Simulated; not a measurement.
Program: an electronic-structure code.

Input file:

```yaml
crystal:
  periodic: [false, false, false]
  atoms:
    - { symbol: Si, position_ang: [-0.77821, -0.462615, 1.137121] }
    - { symbol: O, position_ang: [0.476984, -0.076865, 0.123204] }
    - { symbol: C, position_ang: [1.241555, -0.966472, -0.637687] }
    - { symbol: H, position_ang: [-1.123641, 0.755024, 1.889877] }
    - { symbol: H, position_ang: [-1.943657, -0.958304, 0.373477] }
    - { symbol: H, position_ang: [-0.340031, -1.527293, 2.072079] }
    - { symbol: H, position_ang: [-0.233028, 1.616395, -0.840578] }
    - { symbol: O, position_ang: [-0.911164, 2.239485, -1.068725] }
    - { symbol: H, position_ang: [2.056816, -0.415807, -1.103536] }
    - { symbol: H, position_ang: [0.643948, -1.431281, -1.425589] }
    - { symbol: H, position_ang: [1.671596, -1.754886, -0.014757] }
    - { symbol: H, position_ang: [-0.76117, 2.98272, -0.504987] }
basis:
  gaussian: { orbitals: def2-SVP }
hamiltonian:
  xc: hf
neb:
  order_check: false
  images: 7
  f_tol: 0.05
  max_iterations: 8
  optimiser: lbfgs
  climbing: immediate
  final_atoms:
    - { symbol: Si, position: [-1.82394457, 0.30556694, 1.11060066] }
    - { symbol: O, position: [1.6243856, 0.19333764, -0.10877301] }
    - { symbol: C, position: [1.92758425, -0.86146847, -0.95775315] }
    - { symbol: H, position: [-1.26884768, 0.85482668, 2.36573412] }
    - { symbol: H, position: [-3.29427938, 0.48756962, 1.12699048] }
    - { symbol: H, position: [-1.49051836, -1.12227473, 0.97932834] }
    - { symbol: H, position: [0.79462742, 0.57709114, -0.3557139] }
    - { symbol: O, position: [-1.1755176, 1.07245082, -0.21740511] }
    - { symbol: H, position: [2.04189313, -0.54018905, -1.99908787] }
    - { symbol: H, position: [1.17034287, -1.6526936, -0.92978826] }
    - { symbol: H, position: [2.87456627, -1.29552482, -0.63884287] }
    - { symbol: H, position: [-1.38029395, 1.98140884, -0.37539044] }
  initial_path: idpp
```

Launched with:

```bash
$ dft run input.yaml --threads 2 --pin off --max-ram 3072MiB --backend cpu --events-out ev --progress --plain --runs-dir out
```

Q: What does the program answer?

A: The input was rejected before any iteration.

```
Error: 12 input errors — fix all and re-run
  1. invalid value for `neb.final_atoms`: atom 0 takes position alone, and under basis.gaussian position_ang alone
  2. invalid value for `neb.final_atoms`: atom 1 takes position alone, and under basis.gaussian position_ang alone
  3. invalid value for `neb.final_atoms`: atom 2 takes position alone, and under basis.gaussian position_ang alone
  4. invalid value for `neb.final_atoms`: atom 3 takes position alone, and under basis.gaussian position_ang alone
  5. invalid value for `neb.final_atoms`: atom 4 takes position alone, and under basis.gaussian position_ang alone
  6. invalid value for `neb.final_atoms`: atom 5 takes position alone, and under basis.gaussian position_ang alone
  7. invalid value for `neb.final_atoms`: atom 6 takes position alone, and under basis.gaussian position_ang alone
  8. invalid value for `neb.final_atoms`: atom 7 takes position alone, and under basis.gaussian position_ang alone
  9. invalid value for `neb.final_atoms`: atom 8 takes position alone, and under basis.gaussian position_ang alone
 10. invalid value for `neb.final_atoms`: atom 9 takes position alone, and under basis.gaussian position_ang alone
 11. invalid value for `neb.final_atoms`: atom 10 takes position alone, and under basis.gaussian position_ang alone
 12. invalid value for `neb.final_atoms`: atom 11 takes position alone, and under basis.gaussian position_ang alone
```

Run time: the run behind this (12 atoms in its input) lasted 0.02 s of wall time on 2 threads of Arm Neoverse V1. The host was shared, and the program was a development build.
